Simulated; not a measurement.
A set of 12 reactions (group exchange), with CCSD(T)/CBS values in kJ/mol:

```tsv
reaction	ΔE
`C[SiH]1CCO1` + `C=C=C(C)S` → `S[SiH]1CCO1` + `C=C=C(C)C`	-75.4
`[BH2][GeH2][CH2][SiH3]` + `C/C=C(/C)F` → `B/C(C)=C/C` + `[F][GeH2][CH2][SiH3]`	-157.8
`C#C[NH][SnH3]` + `C[SiH](F)CN` → `C[SiH](F)[SnH3]` + `C#CNCN`	30.2
`N=CNBCl` + `C[CH2][SnH3]` → `ClB[CH2][SnH3]` + `CNC=N`	86.4
`CB[SiH2]C` + `BO` → `CBBO` + `C[SiH3]`	7.0
`[CH3][Sn]([Cl])([Cl])[Cl]` + `C#N` → `N#[C][Sn]([Cl])([Cl])[Cl]` + CH₄	3.9
`[F][Na]` + `ClC(Br)(Br)Br` → `[Na][Br]` + `FC(Cl)(Br)Br`	-94.6
`C[SiH2]C(F)BF` + `NC[SiH3]` → `NC[SiH2]BF` + `C[SiH2]CF`	42.0
`O[SiH2]N[SiH](O)O` + `CC#N` → `C[SiH](O)O` + `N#CN[SiH2]O`	114.2
`C#CN(C)CN` + `[BH2][GeH2][SiH3]` → `C[BH][GeH2][SiH3]` + `C#CNCN`	-68.7
`C[SiH2]C(O)(F)F` + `C=COC=C` → `C=CO[SiH2]C` + `C=CC(O)(F)F`	-156.6
`F[Si](F)([SeH])[SeH]` + `NCF` → `NC(F)[SeH]` + `F[SiH](F)[SeH]`	124.2
```

Program: an electronic-structure code. Geometries: PBE0-D4/def2-TZVP. ΔE: electronic, gas phase. CCSD(T)/CBS adds triple-zeta CCSD(T) − MP2 to the extrapolated MP2 energy (def2 sets, frozen cores). This one scheme is used for every species. Double bonds are as drawn, so ΔE can hold a change between cis and trans. DFT in def2-TZVPP. Elements past krypton have def2 core potentials. For Br, Ge, Na, Se, Sn outer-core shells are correlated without core-valence functions, which leaves a few kJ/mol of doubt a bond. Scalar relativity is left out up to krypton. Each species was taken in one conformer, which may not be the lowest.

Problem. Give the mean, mean absolute and largest difference (level minus CCSD(T)/CBS, kJ/mol) for: PBE-D4, PBE0-D4, ωB97M-V, B2PLYP, PBE, r2SCAN, PBE0, HF/def2-TZVPP, MP2/def2-TZVPP, CCSD(T)/def2-TZVPP, HF/def2-QZVPP, MP2/def2-QZVPP, SCS-MP2/def2-QZVPP, HF/CBS(def2). (Best estimate.)

Solution. The calculation gave: 
| level | mean | mean absolute | largest |
| --- | --- | --- | --- |
| PBE-D4 | -1.8 | 8.8 | 26.5 |
| PBE0-D4 | -3.0 | 7.3 | -21.8 |
| ωB97M-V | -1.8 | 4.1 | -22.0 |
| B2PLYP | -2.6 | 4.2 | -13.6 |
| PBE | -3.4 | 10.8 | 28.1 |
| r2SCAN | -3.8 | 7.0 | -28.2 |
| PBE0 | -4.4 | 8.8 | -27.3 |
| HF/def2-TZVPP | -8.4 | 9.6 | -68.8 |
| MP2/def2-TZVPP | 0.2 | 3.8 | -13.0 |
| CCSD(T)/def2-TZVPP | -1.2 | 2.6 | -11.7 |
| HF/def2-QZVPP | -8.4 | 9.8 | -66.1 |
| MP2/def2-QZVPP | 0.9 | 4.3 | 15.3 |
| SCS-MP2/def2-QZVPP | 0.0 | 3.9 | -12.5 |
| HF/CBS(def2) | -8.4 | 9.8 | -65.7 |

The largest T1 diagnostic in the set is 0.014, for `C#N` (customary mark 0.02).

CCSD(T)/CBS is a level of theory with its own doubt, and the functionals carry their triple-zeta basis error, so these figures describe this set and don't rank the functionals.

Wall-clock times of runs on species here (2 to 14 atoms): PBE-D4/def2-TZVPP single point (47 runs), 0.3 to 25 s each on 2 to 4 threads, plus one NVIDIA H100 GPU for 3 of the runs; B97M-V/def2-TZVPP single point (29 runs), 0.85 to 15 s each on 2 to 4 threads, plus one NVIDIA H100 GPU for one of the runs; MP2/def2-QZVPP single point (40 runs), 5.5 to 44 s each on 2 to 4 threads, plus one NVIDIA H100 GPU for 4 of the runs; PBE0-D4/def2-TZVP vibrational analysis (29 runs), 1.7 s to 3.1 min each on 2 to 4 threads, plus one NVIDIA H100 GPU for 2 of the runs. They ran on various AMD EPYC, Arm Neoverse and Intel Xeon processors (where recorded). Some hosts and some GPUs were shared, so the times are rough. The program was a development build.
